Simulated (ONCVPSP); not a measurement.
Transferability test, ONCV potential for silicon

```json
{
  "Element": "silicon (Si)",
  "Generator": "ONCVPSP 4.0.1",
  "Type": "optimised norm-conserving Vanderbilt (ONCV)",
  "Functional": "PBE",
  "Relativity": "scalar-relativistic",
  "Frozen core": "[Ne]",
  "Valence charge": "4",
  "Reference configuration": "3s2 3p2",
  "Partial waves": "3s: rc 1.85 bohr, ncon 3, nbas 6, qcut 3.2 1/bohr, local; 3p: rc 2.40 bohr, ncon 4, nbas 9, qcut 2.9 1/bohr, 2 projectors, debl 1.2 Ha; d scattering state at 0.09 Ha: rc 2.40 bohr, ncon 4, nbas 8, qcut 3.8 1/bohr, 3 projectors, debl 2.1 Ha",
  "Local potential": "the s channel",
  "Core correction": "none"
}
```

Energies are relative to the spin-unpolarised reference configuration 3s2 3p2; without spin polarisation the order of configurations can differ from experiment.

| valence configuration | charge | ΔE all-electron (eV) | error AE − PS (meV) |
| --- | --- | --- | --- |
| 3s2 3p1 | +1 | 7.740 | +0.4 |
| 3s2 3p0 | +2 | 23.733 | +10 |
| 3s1 3p0 | +3 | 57.704 | +68 |
| 3s0 3p4 | 0 | 13.778 | +17 |

Timing: the ONCVPSP run behind this took 2.2 s of wall time on one thread (processor not recorded).
